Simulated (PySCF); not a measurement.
## Input and output

ThOS (singlet). PySCF 2.14.0, RKS CAM-B3LYP, Th Stuttgart RSC 1997 with ECP60, O def2-SVP, S def2-SVP; non-relativistic Hamiltonian with scalar-relativistic core potentials where named; density fitting; no spin-orbit coupling. Purpose: singlet excitations, Tamm-Dancoff CAM-B3LYP.

```python
mol = gto.M(atom='''
Th     0.05725     0.63754     0.24052
O     -0.05188    -0.57777     1.66783
S     -0.03343    -0.37226    -1.99628''',
    basis={'Th': 'Stuttgart RSC 1997', 'O': 'def2-SVP', 'S': 'def2-SVP'},
    ecp={'Th': 'Stuttgart RSC 1997'},
    charge=0, spin=0)
mf = dft.RKS(mol, xc='CAMB3LYP')
mf.grids.atom_grid = (50, 194)  # f atoms: unpruned, at least (60, 302)
mf = mf.density_fit()  # fitting sets: Th AutoAux, O def2-universal-JKFIT, S def2-universal-JKFIT
mf.conv_tol = 1e-08; mf.max_cycle = 55
mf.kernel(dm0)  # dm0: converged density of the relaxed state
td = mf.TDA(); td.nstates = 8; td.kernel()
```

Run from Python with OMP_NUM_THREADS=2; the lines above give its settings. Where DIIS fails, smearing, a level shift and second-order steps follow.
It took 72 s on 2 threads of Intel(R) Xeon(R) Platinum 8259CL CPU @ 2.50GHz (Skylake/Cascade Lake), on a shared host, from an already converged density.

Q: Where do the frontier levels lie, over both spins?

A: HOMO -7.19 eV, LUMO -2.06 eV. 

Q: What are the Mulliken charges and spins?

A: 
| atom | charge (e) | spin (e) |
| --- | --- | --- |
| Th1 | 0.686 | 0.000 |
| O2 | -0.441 | 0.000 |
| S3 | -0.244 | 0.000 |

Q: Which singlet excitations follow (Tamm-Dancoff, 8 states)?

A: 
```tsv
state	eV	oscillator strength
1	2.12	0.0025
2	2.50	0.0102
3	2.59	0.0132
4	3.38	0.0019
5	3.46	0.0004
6	3.79	0.0023
7	3.80	0.0040
8	3.87	0.0022
```

The geometry was relaxed with TPSS (Th Stuttgart RSC 1997 with ECP60, O def2-SVP, S def2-SVP).
